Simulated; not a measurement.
Values are calculated unless marked as measured or tabulated.
The curium ion Cm+ inside a hard spherical wall (all orbitals vanish at R), configuration held at [Rn] 5f7 7s2 and not refilled when levels cross. Code: a radial shooting solver on a logarithmic mesh with Libxc functionals. Model: scalar-relativistic Kohn-Sham, PBEsol, spin-polarised, spherical densities, point nucleus; open shells are filled with parallel spins first (spin-orbit coupling, left out, can overturn this in heavy ions). Eigenvalues in eV for spin up, with the zero of energy where the potential of the charges vanishes at infinity; a dash marks a level that is unbound or too diffuse for the functional's potential to be trusted. A positive occupied level is held by the wall or, in an anion where self-interaction has pushed it up, behind a barrier. The pressure on the wall is -dE/dV.

| R (bohr) | E (hartree) | kinetic (hartree) | e(6s) | e(6p) | e(5f) | e(7s) | e(6d, empty) | e(7p, empty) | pressure (GPa) |
|---|---|---|---|---|---|---|---|---|---|
| free | -31218.3040 | 37502.517 | -65.432 | -34.804 | -16.089 | -10.761 | -9.170 | -5.927 | 0 |
| 15 | -31218.3040 | 37502.517 | -65.432 | -34.804 | -16.089 | -10.761 | -9.170 | -5.927 | < 0.0001 |
| 12 | -31218.3040 | 37502.517 | -65.431 | -34.803 | -16.088 | -10.761 | -9.170 | -5.919 | 0.000258 |
| 10 | -31218.3038 | 37502.520 | -65.418 | -34.790 | -16.075 | -10.750 | -9.158 | -5.863 | 0.00727 |
| 8 | -31218.3004 | 37502.557 | -65.285 | -34.661 | -15.943 | -10.629 | -9.041 | -5.475 | 0.181 |
| 7 | -31218.2902 | 37502.645 | -65.024 | -34.409 | -15.683 | -10.352 | -8.802 | -4.783 | 0.865 |
| 3.5 | -31216.8556 | 37509.741 | -56.587 | -26.398 | -6.738 | 9.704 | 2.551 | 27.664 | 437 |
| 3 | -31214.9550 | 37518.261 | -50.161 | -19.525 | 0.569 | 29.991 | 13.048 | 55.348 | 1550 |
| 2.5 | -31209.6732 | 37539.947 | -36.736 | -3.405 | 15.584 | 76.438 | 37.000 | 113.89 | 6510 |
| 2 | -31192.7414 | 37602.950 | -2.278 | 41.199 | 49.137 | 193.52 | 99.578 | 252.24 | 35100 |

Cost: 10 timed runs behind this took 0.43 to 0.56 s of wall time each (median 0.53 s), on one thread (processor not recorded).
